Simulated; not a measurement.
The numbers below are computed, except where a source is named.
Q: Isoelectronic series with 76 electrons, all held in the configuration [Xe] 4f14 5d6 6s2, which need not be the ground one along the series. Code: a radial shooting solver on a logarithmic mesh with Libxc functionals. Model: scalar-relativistic Kohn-Sham, PBE, spin-polarised, spherical densities, point nucleus; open shells are filled with parallel spins first (spin-orbit coupling, left out, can overturn this in heavy ions). Total energies (hartree) and mean radii <r> (bohr):

| ion | E (hartree) | 5d down | 6s down | 6s up | 5d up |
|---|---|---|---|---|---|
| Os | -17253.9427 | 1.876 | 3.102 | 2.913 | 1.789 |
| Pt2+ | -18412.1839 | 1.497 | 2.426 | 2.357 | 1.475 |
| Hg4+ | -19617.6529 | 1.302 | 2.068 | 2.030 | 1.291 |
| Pb6+ | -20871.1362 | 1.168 | 1.828 | 1.803 | 1.162 |
| Po8+ | -22173.5824 | 1.067 | 1.650 | 1.632 | 1.063 |
| Rn10+ | -23526.0711 | 0.9865 | 1.509 | 1.496 | 0.9837 |
| Ra12+ | -24929.8084 | 0.9196 | 1.394 | 1.384 | 0.9175 |
| Th14+ | -26386.1328 | 0.8627 | 1.298 | 1.289 | 0.8611 |
| Pu18+ | -29462.6367 | 0.7703 | 1.143 | 1.136 | 0.7693 |
| Cm20+ | -31086.2880 | 0.7320 | 1.079 | 1.074 | 0.7312 |
| Cf22+ | -32769.5196 | 0.6977 | 1.022 | 1.017 | 0.6970 |
| Fm24+ | -34514.6149 | 0.6668 | 0.9706 | 0.9665 | 0.6662 |
| No26+ | -36324.1463 | 0.6387 | 0.9240 | 0.9203 | 0.6382 |
| Rf28+ | -38201.0300 | 0.6130 | 0.8813 | 0.8781 | 0.6126 |
| Sg30+ | -40148.5961 | 0.5895 | 0.8422 | 0.8392 | 0.5891 |
| Hs32+ | -42170.6802 | 0.5677 | 0.8059 | 0.8033 | 0.5674 |
| Ds34+ | -44271.7426 | 0.5476 | 0.7722 | 0.7698 | 0.5473 |
| Cn36+ | -46457.0290 | 0.5290 | 0.7407 | 0.7385 | 0.5287 |
| Fl38+ | -48732.7894 | 0.5116 | 0.7111 | 0.7091 | 0.5113 |
| Lv40+ | -51106.5847 | 0.4953 | 0.6832 | 0.6814 | 0.4951 |
| Og42+ | -53587.7269 | 0.4801 | 0.6568 | 0.6551 | 0.4799 |

Estimate the row of U16+.

A: E (hartree) -27896.5275; 5d down 0.8135; 6s down 1.215; 6s up 1.208; 5d up 0.8122.

Run times: 22 timed runs behind this took 0.27 to 0.3 s of wall time each (median 0.3 s), on one thread (processor not recorded).
